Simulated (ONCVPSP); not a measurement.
# Scattering properties, ONCV potential for Lr

* Element: lawrencium
* Generator: ONCVPSP 4.0.1
* Type: optimised norm-conserving Vanderbilt (ONCV)
* Functional: PBE
* Relativity: fully relativistic
* Frozen core: [Xe] 4f14 5d10 5f14
* Valence charge: 11
* Reference configuration: 6s2 6p6 6d2 7s1
* Partial waves: 6s+7s: rc 2.15 bohr, ncon 4, nbas 8, qcut 6.8 1/bohr, 3 projectors, debl 3.2 Ha; 6p: rc 2.15 bohr, ncon 4, nbas 7, qcut 5.7 1/bohr, 2 projectors, debl 1.3 Ha; 6d: rc 3.40 bohr, ncon 4, nbas 9, qcut 4.4 1/bohr, 2 projectors, debl 1.4 Ha
* Local potential: polynomial inside 1.95 bohr (lpopt 5, dvloc0 1 Ha)
* Core correction: Teter function, fcfact 2.5, rcfact 1.05

Open shells are filled in proportion to 2j + 1.

The phase is arctan(r·R′/R) of the radial function R(r), unwrapped; energies in Ha, scanned from -4 to 5 Ha. A pole is an energy at which the radial function vanishes at the test radius. The pseudo phase is shifted by a multiple of π to meet the all-electron one at the reference energy, and phase errors are pseudo minus all-electron; the curves can meet again beyond the range given. Levels narrower than the energy grid can be missing from the lists of poles.

Task: For each channel, where are the poles, and over which energies does the pseudopotential scatter like the atom?

Result:

```tsv
channel	radius (bohr)	reference energy (Ha)	poles, all-electron	poles, pseudo	unbroken range about the reference energy with phases within 0.05 rad	phase error 1 Ha above the reference energy (rad)
s	2.18	-0.19	-2.46, 3.19	-2.46, 3.19	the whole range	+0.000
p3/2	2.18	-0.94	-0.42	-0.42	the whole range	-0.000
p1/2	2.18	-1.61	-1.39, 4.10	-1.39, 3.99	the whole range	-0.000
d5/2	3.44	-0.04	0.21, 2.13	0.21, 2.13	below 3.3	+0.002
d3/2	3.44	-0.06	0.15, 2.02	0.15, 2.03	below 2.9	+0.003
```

Phases in the p1/2 channel:

```csv
E (Ha),all-electron,pseudo
-3.98,1.344,1.344
-3.74,1.331,1.330
-3.50,1.315,1.314
-3.26,1.294,1.294
-3.02,1.268,1.268
-2.78,1.231,1.230
-2.54,1.172,1.172
-2.30,1.062,1.062
-2.06,0.757,0.757
-1.82,-0.544,-0.545
-1.58,-1.392,-1.392
-1.34,-1.602,-1.602
-1.10,-1.702,-1.702
-0.86,-1.773,-1.773
-0.62,-1.838,-1.838
-0.38,-1.907,-1.908
-0.14,-1.995,-1.995
0.10,-2.117,-2.117
0.34,-2.309,-2.309
0.58,-2.637,-2.637
0.82,-3.154,-3.155
1.06,-3.690,-3.692
1.30,-4.042,-4.044
1.54,-4.246,-4.248
1.78,-4.370,-4.372
2.02,-4.452,-4.455
2.26,-4.511,-4.514
2.50,-4.556,-4.558
2.74,-4.590,-4.594
2.98,-4.619,-4.623
3.22,-4.644,-4.648
3.46,-4.665,-4.670
3.70,-4.684,-4.689
3.94,-4.701,-4.708
4.18,-4.718,-4.726
4.42,-4.734,-4.745
4.66,-4.750,-4.764
4.90,-4.766,-4.784
```

Timing: the ONCVPSP run behind this took 11 s (wall time) on one thread (processor not recorded).
